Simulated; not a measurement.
MP2, SCS-MP2 and SOS-MP2 from spin components

System: C₂H₆F₂SSi, singlet, at a GFN2-xTB geometry. Level: MP2/def2-SV(P) run with an electronic-structure code. Sums are taken with unrounded values, so a last digit can differ.

The input:
Input:
```yaml
crystal:
  periodic: [false, false, false]
  atoms:
    - {symbol: C, position_ang: [2.02535527, -1.23734821, -0.38463950]}
    - {symbol: S, position_ang: [1.27774491, -0.15328022, 0.88316520]}
    - {symbol: Si, position_ang: [-0.58555379, 0.27040463, -0.05351464]}
    - {symbol: C, position_ang: [-1.89238265, -1.08520445, -0.03797799]}
    - {symbol: F, position_ang: [-1.15098695, 1.62097472, 0.58293387]}
    - {symbol: F, position_ang: [-0.30269963, 0.71478343, -1.57037132]}
    - {symbol: H, position_ang: [1.48841031, -2.17904843, -0.42758750]}
    - {symbol: H, position_ang: [2.00868456, -0.73967369, -1.34805116]}
    - {symbol: H, position_ang: [3.04956704, -1.41057125, -0.07312632]}
    - {symbol: H, position_ang: [-2.79910864, -0.73864900, -0.52607017]}
    - {symbol: H, position_ang: [-2.15089508, -1.37468559, 0.97648269]}
    - {symbol: H, position_ang: [-1.55748013, -1.97706104, -0.56044399]}
basis:
  gaussian:
    orbitals: def2-SV_P_.json
magnetization: {spin_polarized: false}
correlation: {method: mp2}
```
The basis file holds def2-SV(P) in the JSON format of the Basis Set Exchange.

It gave an SCF energy of -964.284532 Eh, a same-spin correlation energy of -0.215807 Eh and an opposite-spin one of -0.619411 Eh.

Q: Work out the MP2, SCS-MP2 (6/5 and 1/3) and SOS-MP2 (1.3 and 0) correlation and total energies.

A: MP2: -0.619411 + (-0.215807) = -0.835218 Eh, total -965.119750 Eh, as the program printed. SCS-MP2: 1.2 × (-0.619411) + (-0.215807)/3 = -0.815229 Eh, total -965.099761 Eh. SOS-MP2: 1.3 × (-0.619411) = -0.805234 Eh, total -965.089766 Eh. Opposite spins carry 74 % of the MP2 correlation; same-spin pairs are already kept apart by exchange.
